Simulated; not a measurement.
Values are calculated unless marked as measured or tabulated.
Correlation energies from several functionals, in hartree. Species: Po4+ [Hg]; Rg [Rn] 5f14 6d10 7s1; He [He]; Zr36+ [He] 2s2. Level of theory: non-relativistic Kohn-Sham, r2SCAN, spin-polarised, spherical densities, point nucleus; meta-GGA in the generalised Kohn-Sham scheme (a radial shooting solver on a logarithmic mesh with Libxc functionals). Every spin shell is full or empty, so the densities are truly spherical. Functionals are evaluated on that one density, not self-consistently.

PW92: Po4+ -8.5828; Rg -12.087; He -0.11213; Zr36+ -0.49579
PZ: Po4+ -8.5913; Rg -12.104; He -0.11194; Zr36+ -0.49721
Wigner: Po4+ -4.3599; Rg -6.0202; He -0.095725; Zr36+ -0.22193
Chachiyo: Po4+ -8.4932; Rg -11.968; He -0.10909; Zr36+ -0.49235
PBE: Po4+ -5.0439; Rg -7.3524; He -0.041449; Zr36+ -0.11218
PBEsol: Po4+ -5.6401; Rg -8.1644; He -0.052005; Zr36+ -0.14208
LYP: Po4+ -4.4366; Rg -6.1978; He -0.043754; Zr36+ -0.14200
P86: Po4+ -5.6655; Rg -8.2142; He -0.043333; Zr36+ -0.32546
AM05: Po4+ -8.0978; Rg -11.470; He -0.097577; Zr36+ -0.43521
SCAN: Po4+ -5.0632; Rg -7.3974; He -0.037809; Zr36+ -0.12108
B95: Po4+ -6.3013; Rg -9.1883; He -0.041849; Zr36+ -0.21621
Tao-Mo: Po4+ -4.9360; Rg -7.2239; He -0.028791; Zr36+ -0.090746

Time and hardware: 4 timed runs behind this took 0.11 to 0.58 s of wall time each, on one thread (processor not recorded).
